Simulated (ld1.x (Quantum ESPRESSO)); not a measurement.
## Pseudopotential generation for Pt: TM, PBE, scalar-relativistic.

ld1.x (Quantum ESPRESSO) 7.5 was run on this input:

```
&input
   title='Pt', zed=78., rel=1, dft='PBE', iswitch=3,
   config='[Xe] 4f14 5d9 6s1 6p0',
   nld=3, rlderiv=2.05, eminld=-9.0, emaxld=5.0, deld=0.04
 /
 &inputp
   pseudotype=2, tm=.true., lloc=0,
   nlcc=.true., rcore=0.90,
   file_pseudopw='Pt.UPF', file_wfcaegen='ae.wfc', file_wfcncgen='nc.wfc', file_beta='beta', file_chi='chi'
 /
3
5P  2  1   6.00   0.00  1.90  1.90  0.0
5D  3  2   9.00   0.00  1.55  1.55  0.0
5S  1  0   2.00   0.00  0.95  0.95  0.0
 &test
   configts(1)='5s2 5p6 5d9 6s1 6p0'
 /
```

Command:

```bash
ld1.x < Pt.in > Pt.out
```

Output (shortened: banner, matrices, multipoles, cross overlaps and the repeated all-electron block are left out):

```
Program LD1 v.7.5
     --------------------------- All-electron run ----------------------------

     Pt
     scalar relativistic calculation

     atomic number is 78.00
     dft =PBE   lsd =0 sic =0 latt =0  beta=0.20 tr2=1.0E-14
     Exchange-correlation= PBE
                           (   1   4   3   4   0   0   0)
     mesh =1277 r(mesh) =  98.81913 a.u. xmin = -7.00 dx = 0.01250
     1 Ry =  13.60569312 eV, c = 137.03599908

     n l     nl                  e(Ry)          e(Ha)          e(eV)
     1 0     1S 1( 2.00)     -5765.1789     -2882.5894    -78439.2542
     2 0     2S 1( 2.00)     -1012.7710      -506.3855    -13779.4512
     2 1     2P 1( 6.00)      -877.5779      -438.7889    -11940.0552
     3 0     3S 1( 2.00)      -237.8928      -118.9464     -3236.6959
     3 1     3P 1( 6.00)      -198.5305       -99.2653     -2701.1453
     4 0     4S 1( 2.00)       -51.1201       -25.5601      -695.5248
     4 1     4P 1( 6.00)       -38.2145       -19.1072      -519.9347
     3 2     3D 1(10.00)      -155.8883       -77.9441     -2120.9682
     5 0     5S 1( 2.00)        -7.4835        -3.7418      -101.8186
     5 1     5P 1( 6.00)        -4.1173        -2.0586       -56.0182
     4 2     4D 1(10.00)       -22.5518       -11.2759      -306.8335
     4 3     4F 1(14.00)        -5.1506        -2.5753       -70.0775
     5 2     5D 1( 9.00)        -0.4514        -0.2257        -6.1410
     6 0     6S 1( 1.00)        -0.4159        -0.2080        -5.6590
     6 1     6P 1( 0.00)        -0.0618        -0.0309        -0.8404

     final scf error:  8.4E-15 reached in  33 iterations

     Etot =  -36827.040744 Ry,  -18413.520372 Ha, -501057.414987 eV

     Ekin =   41083.472486 Ry,   20541.736243 Ha,  558969.119073 eV
     Encl =  -91527.342179 Ry,  -45763.671089 Ha,-1245292.930048 eV
     Eh   =   14325.193858 Ry,    7162.596929 Ha,  194904.191556 eV
     Exc  =    -708.364909 Ry,    -354.182454 Ha,   -9637.795568 eV

     normalization and overlap integrals

     s(1S/1S) =  1.000000  <r> =   0.0171  <r2> =    0.0004  r(max) =   0.0106
     s(2S/2S) =  1.000000  <r> =   0.0723  <r2> =    0.0062  r(max) =   0.0612
     s(2P/2P) =  1.000000  <r> =   0.0652  <r2> =    0.0052  r(max) =   0.0507
     s(3S/3S) =  1.000000  <r> =   0.1871  <r2> =    0.0400  r(max) =   0.1726
     s(3P/3P) =  1.000000  <r> =   0.1882  <r2> =    0.0411  r(max) =   0.1726
     s(4S/4S) =  1.000000  <r> =   0.4150  <r2> =    0.1944  r(max) =   0.3890
     s(4P/4P) =  1.000000  <r> =   0.4419  <r2> =    0.2219  r(max) =   0.4089
     s(3D/3D) =  1.000000  <r> =   0.1704  <r2> =    0.0340  r(max) =   0.1396
     s(5S/5S) =  1.000000  <r> =   0.9525  <r2> =    1.0184  r(max) =   0.8657
     s(5P/5P) =  1.000000  <r> =   1.1047  <r2> =    1.3824  r(max) =   0.9810
     s(4D/4D) =  1.000000  <r> =   0.4682  <r2> =    0.2534  r(max) =   0.4193
     s(4F/4F) =  1.000000  <r> =   0.5162  <r2> =    0.3247  r(max) =   0.3842
     s(5D/5D) =  1.000000  <r> =   1.6991  <r2> =    3.5189  r(max) =   1.2596
     s(6S/6S) =  1.000000  <r> =   2.9330  <r2> =    9.9362  r(max) =   2.3828
     s(6P/6P) =  1.000000  <r> =   5.0579  <r2> =   31.0052  r(max) =   3.6906

     ------------------------ End of All-electron run ------------------------

     --------------------- Generating NC pseudopotential ---------------------

      Generating local pot.: lloc=0, matching radius rcloc =   0.9500

      Computing core charge for nlcc:

       r > 0.91 : true rho core
       r < 0.91 : rho core = a sin(br)/r    a=  18.38  b=   2.99

      Integrated core pseudo-charge :   8.09

      Wfc   5P  rcut= 1.903  Using Troullier-Martins method

      Wfc   5D  rcut= 1.558  Using Troullier-Martins method

     ------------------- End of pseudopotential generation -------------------

     Computing logarithmic derivative in   2.03819
     Computing logarithmic derivative in   2.03819
     Computing the partial wave expansion
       no projector for channel:   0
     R is outside the sphere for l=    1 j= 0.00
     R is outside the sphere for l=    2 j= 0.00

     ---------------------- Testing the pseudopotential ----------------------

     Pt
     scalar relativistic calculation

     atomic number is 78.00   valence charge is 18.00
     dft =PBE   lsd =0 sic =0 latt =0  beta=0.20 tr2=1.0E-14
     mesh =1277 r(mesh) =  98.81913 xmin = -7.00 dx = 0.01250

     n l     nl             e AE (Ry)        e PS (Ry)    De AE-PS (Ry)
     1 0     5S   1( 2.00)       -7.48353       -7.48373        0.00020
     2 1     5P   1( 6.00)       -4.11726       -4.11726       -0.00000
     3 2     5D   1( 9.00)       -0.45135       -0.45135        0.00000
     2 0     6S   1( 1.00)       -0.41593       -0.42391        0.00798  !
     3 1     6P   1( 0.00)       -0.06177       -0.06511        0.00334

     eps = 4.9E-15  iter = 22

     Etot =  -36827.040744 Ry,  -18413.520372 Ha, -501057.414987 eV
     Etotps =  -256.821229 Ry,    -128.410614 Ha,   -3494.230823 eV

     Ekin =      76.738809 Ry,      38.369405 Ha,    1044.084686 eV
     Encl =    -498.838849 Ry,    -249.419424 Ha,   -6787.048294 eV
     Ehrt =     203.599589 Ry,     101.799794 Ha,    2770.113527 eV
     Ecxc =     -42.531731 Ry,     -21.265866 Ha,    -578.673686 eV
     (Ecc =     -14.275345 Ry,      -7.137672 Ha,    -194.225960 eV)
     Epseu=       4.210954 Ry,       2.105477 Ha,      57.292943 eV

     ---------------------- End of pseudopotential test ----------------------
```

ld1.x takes every shell without a wave as core, so the model core holds the 6s electrons as well and exchange and correlation see them twice. This cancels in the reference configuration, but the file is broken for other ones, and its errors say nothing about a proper core correction.

Generation and configuration tests took about 1.7 s on one core of a shared server CPU.
